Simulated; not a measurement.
The numbers below are computed, except where a source is named.
Species: the francium ion Fr53+. Configuration: [Ar] 3d10 4s2 4p4. Level of theory: Dirac Kohn-Sham, PBE, spin-unpolarised, spherical densities, finite nucleus; open shells fill j = l - 1/2 first; Fermi nuclear charge, rms radius 5.6951 fm (a radial shooting solver on a logarithmic mesh with Libxc functionals).

Normalised radial functions P(r) = r R(r) (large component), r in bohr:

```
   r/bohr * 3p3/2 (the largest magnitude, 2.72, reaches the edge; | marks zero)
0.0007354                             *
 0.001046                             *
 0.001499                             *
 0.002148                             *
 0.003055                             |*
 0.004378                             |*
 0.006275                             |  *
 0.008923                             |   *
  0.01279                             |      *
  0.01833                             |          *
  0.02607                             |              *
  0.03736                             |               *
  0.05355                             |          *
  0.07614                          *  |
   0.1091         *                   |
   0.1564  *                          |
   0.2224          *                  |
   0.3188                       *     |
    0.457                            *|
   0.6498                             *
   0.9314                             *
```

3p3/2: eigenvalue -6345.8 eV, 1 radial node at r = 0.0719 bohr, <r> = 0.164 bohr, 90 % of the charge inside 0.245 bohr.

Time and hardware: the calculation behind this took 0.11 s on one thread (processor not recorded).
